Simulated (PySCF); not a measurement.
Structure problem from calculated spectra and properties.

Formula: C5H4O2.

| Quantity | Value |
| --- | --- |
| Rotational structure | rotational constants A, B, C: 8.252, 1.712, 1.418 GHz [GFN2-xTB] |
| 13C NMR | chemical shifts (computed TMS as zero) by class: 171.0 (1 C), 150.7 (1 C), 144.7 (1 C), 134.0 (1 C), 79.9 (1 C) ppm [GIAO PBE0/pcSseg-1] |
| NMR, other nuclei | isotropic shieldings of nuclei other than C and H, by class: -80 (1 O), 141 (1 O) ppm [GIAO PBE0/pcSseg-1] |
| 1H NMR | chemical shifts (computed TMS as zero) by class: 8.73 (1 H), 8.41 (1 H), 5.47 (1 H), 5.13 (1 H) ppm [GIAO PBE0/pcSseg-1] |
| Dipole | 5.11 D [PBE0/pcSseg-1] |
| Couplings | largest of the computed one-bond spin–spin couplings (means over like bonds): 13C–1H +245.3, 13C–1H +239.7, 13C–1H +178.2, 13C–13C +107.8, 13C–13C +86.8, 17O–1H -79.6, 13C–13C +41.8, 17O–13C +30.4 Hz [B3LYP/pcJ-1, spin–dipole term left out] |

The electronic properties come from PySCF, for the isolated species, density fitting. Levels stand in brackets. One conformer (not necessarily the lowest) at the GFN2-xTB geometry, without solvent, vibrations or thermal averaging. Each NMR value is the plain mean over a class of atoms that symmetry, rotation or inversion makes alike.

Question: Give a SMILES that accounts for the data.

Answer: Numbering: `[O:1]=[C:2]([OH:3])[CH:4]=[C:5]1[CH:6]=[CH:7]1`. Its formula, C5H4O2, gives 4 degrees of unsaturation: 1 ring and 3 π bonds in the structure found. 5 carbons fall into 5 classes; from least to most shielded: carboxylic acid carbon [C2] (171.0 ppm), alkene CH carbon [C6] (150.7 ppm), alkene CH carbon [C7] (144.7 ppm), fully substituted alkene carbon [C5] (134.0 ppm), alkene CH carbon [C4] (79.9 ppm). Hydrogen classes from least to most shielded: 1 H on an alkene CH carbon, C6 (8.73 ppm), 1 H on an alkene CH carbon, C7 (8.41 ppm), 1 H on an acid hydroxyl oxygen, O3 (5.47 ppm), 1 H on an alkene CH carbon, C4 (5.13 ppm). The other shieldings belong to: -80 ppm, acid carbonyl oxygen [O1]; 141 ppm, acid hydroxyl oxygen [O3]. The couplings run between: +245.3 Hz, alkene CH carbon [C6] and its hydrogen; +239.7 Hz, alkene CH carbon [C7] and its hydrogen; +178.2 Hz, alkene CH carbon [C4] and its hydrogen; +107.8 Hz, alkene CH carbon [C4] and fully substituted alkene carbon [C5]; +86.8 Hz, carboxylic acid carbon [C2] and alkene CH carbon [C4]; -79.6 Hz, acid hydroxyl oxygen [O3] and its hydrogen; +41.8 Hz, alkene CH carbon [C6] and alkene CH carbon [C7]; +30.4 Hz, acid hydroxyl oxygen [O3] and carboxylic acid carbon [C2]. The optimised geometry has point group Cs and is an asymmetric top. Structure: `C1(=CC(O)=O)C=C1`. Computed isomers that give other values at the same levels: `O=Cc1ccoc1` (smallest rotational constant: 1.612 GHz; this holds for the one conformer computed); `O=c1ccocc1` (13C chemical shifts (computed TMS as zero) by class: 176.8 (1 C), 159.8 (2 C), 127.7 (2 C) ppm); `O=Cc1ccco1` (13C chemical shifts (computed TMS as zero) by class: 182.3 (1 C), 160.3 (1 C), 152.6 (1 C), 124.6 (1 C), 119.8 (1 C) ppm). The assignments are read from this structure; whether some other isomer fits the data as well wasn't checked.

Shape of the structure used: `[O:1]=[C:2]([OH:3])[CH:4]=[C:5]1[CH:6]=[CH:7]1`: O1–C2–C4–C5 180°, H–O3–C2–O1 0°.

Time and hardware: 5 timed runs behind this (inputs of 11 atoms) took 10 to 25 s of wall time each (median 14 s), on one thread (processor not recorded). Of these: PBE0/pcSseg-1 NMR shielding (3 runs), 10 to 14 s each; B3LYP/pcJ-1 indirect spin-spin coupling, 25 s. This isn't a like-for-like benchmark.
